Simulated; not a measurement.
All-electron atom: Fm89+ in [Ne] 3s1.

Method: scalar-relativistic Kohn-Sham, r2SCAN, spin-polarised, spherical densities, finite nucleus; open shells are filled with parallel spins first (spin-orbit coupling, left out, can overturn this in heavy ions); meta-GGA in the generalised Kohn-Sham scheme; Fermi nuclear charge, rms radius 5.89 fm (estimated from 0.836 A^(1/3) + 0.57 fm); computed with a radial shooting solver on a logarithmic mesh with Libxc functionals.

Energy parts (Ry):
part                        energy
total                  -45170.9742
kinetic                 59343.3537
electron-nucleus      -106676.6349
Hartree                  2589.8861
exchange-correlation     -427.5792

Orbitals (lengths in bohr, moments of r in powers of bohr; <r^-3> diverges for s and p1/2; r(max) is where P^2 peaks):
orbital	occ.	eigenvalue (Ry)	<r^2>	r(max)	<r^-3>
1s up	1	-11198.82	0.0002046	0.006914	-
1s down	1	-11198.24	0.0002046	0.006915	-
2s up	1	-2703.059	0.002951	0.04198	-
2s down	1	-2702.526	0.002950	0.04198	-
2p up	3	-2306.134	0.002742	0.03671	70520
2p down	3	-2305.562	0.002740	0.03672	70540
3s up	1	-1104.465	0.01683	0.1150	-
3s down	0	-1097.717	0.01684	0.1149	-

The highest occupied level is 3s up at -15027.0 eV. The spin density at the nucleus is 258917 e/bohr^3 (1s 1065, 2s 336, 3s 257516). For comparison, the ionisation energy in NIST's Atomic Spectra Database is 15000 eV (theoretical). In exact Kohn-Sham theory the highest level is minus the ionisation energy, but local and semilocal functionals leave it too shallow, through self-interaction and a potential that decays too fast; potentials with the right tail come closer. The electron density at the nucleus is 1.339e+07 e/bohr^3 (large components only). The density falls to 0.001 e/bohr^3 at r = 0.36 bohr.

Cost: the calculation behind this took 0.08 s on one thread (processor not recorded).
